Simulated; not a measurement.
`[BH2][Zn][F]` + `[CH3][Sn]([F])([F])[SiH3]` → `[BH2][Zn][SiH3]` + `[CH3][Sn]([F])([F])[F]`  (redistribution)

Isolated molecules relaxed with PBE0-D4/def2-TZVP; ΔE leaves out vibrations. CCSD(T)/CBS is the MP2 limit (def2-TZVPP, def2-QZVPP) plus CCSD(T) − MP2 in def2-TZVPP, frozen cores. Functionals use def2-TZVPP. B3LYP here is the variant with VWN-RPA as its local correlation; programs differ in this. def2 core potentials past Kr. For Sn outer-core shells are correlated without core-valence functions, which leaves a few kJ/mol of doubt a bond. Scalar relativity is left out up to krypton.

`[BH2][Zn][F]`:

Cartesian coordinates in Å:
```
B -0.364 0.777 0.318
Zn 0.444 -0.949 -0.389
F 1.144 -2.444 -1.001
H -0.160 1.152 1.435
H -1.065 1.464 -0.364
```

`[CH3][Sn]([F])([F])[SiH3]`:

Cartesian coordinates in Å:
```
C -0.169 -1.962 -0.735
Sn -0.602 -0.094 0.165
F -2.177 0.544 -0.741
F -1.283 -0.528 1.913
Si 0.926 1.944 0.473
H -1.071 -2.571 -0.676
H 0.643 -2.454 -0.201
H 0.109 -1.818 -1.779
H 1.370 2.405 -0.866
H 0.153 3.001 1.165
H 2.101 1.532 1.282
```

`[BH2][Zn][SiH3]`:

Cartesian coordinates in Å:
```
B -2.270 -0.874 0.789
Zn -0.414 -0.160 0.142
Si 1.713 0.659 -0.596
H -2.556 -2.039 0.773
H -3.131 -0.150 1.205
H 2.363 1.545 0.416
H 2.684 -0.441 -0.877
H 1.611 1.461 -1.852
```

`[CH3][Sn]([F])([F])[F]`:

Z-matrix (Å, degrees):
```
C
Sn 1 2.102
H 1 1.088 2 108.4
H 1 1.088 2 108.5 3 120.0
H 1 1.089 2 108.5 3 -120.0
F 2 1.898 1 114.2 3 179.3
F 2 1.898 1 114.3 3 -60.7
F 2 1.898 1 114.2 3 59.4
```

Question: Is it downhill or uphill in electronic energy at CCSD(T)/CBS, and by how much? (Estimate.)

Answer: Computed: Uphill: ΔE = +13.4 kcal/mol.

Question: What do these levels give: r2SCAN-D4, ωB97X-V, PBE, PBE0, B3LYP, HF/def2-TZVPP, SCS-MP2/def2-TZVPP, CCSD/def2-TZVPP, MP2/def2-QZVPP, SCS-MP2/def2-QZVPP, HF/CBS(def2), CCSD/CBS(def2)? (Estimate.)

Answer: the program gave: r2SCAN-D4 13.4, ωB97X-V 12.9, PBE 13.0, PBE0 12.5, B3LYP 13.6, HF/def2-TZVPP 11.6, SCS-MP2/def2-TZVPP 13.8, CCSD/def2-TZVPP 13.0, MP2/def2-QZVPP 14.9, SCS-MP2/def2-QZVPP 14.2, HF/CBS(def2) 12.1, CCSD/CBS(def2) 13.7 kcal/mol.

Largest T1 diagnostic among the species: 0.016.

In def2-TZVPP, CCSD(T) changes the Hartree–Fock value by +1.1 kcal/mol (the triples alone add −0.3 kcal/mol) and MP2 by +2.7 kcal/mol.

Wall-clock times of runs on species here (5 to 11 atoms): PBE0-D4/def2-TZVPP single point (4 runs), 1.4 to 5 s each on 2 to 4 threads; MP2/def2-QZVPP single point (2 runs), 3.4 to 11 s each on 2 to 4 threads, plus one NVIDIA H100 GPU for one of the runs; PBE0-D4/def2-TZVP relaxation (4 runs), 10 to 20 s each on 2 to 4 threads, plus one NVIDIA H100 GPU for one of the runs; PBE0-D4/def2-TZVP vibrational analysis (3 runs), 37 s to 1.9 min each on 2 to 4 threads. They ran on various AMD EPYC and Arm Neoverse processors (where recorded). Some hosts and some GPUs were shared, so the times are rough. The program was a development build.
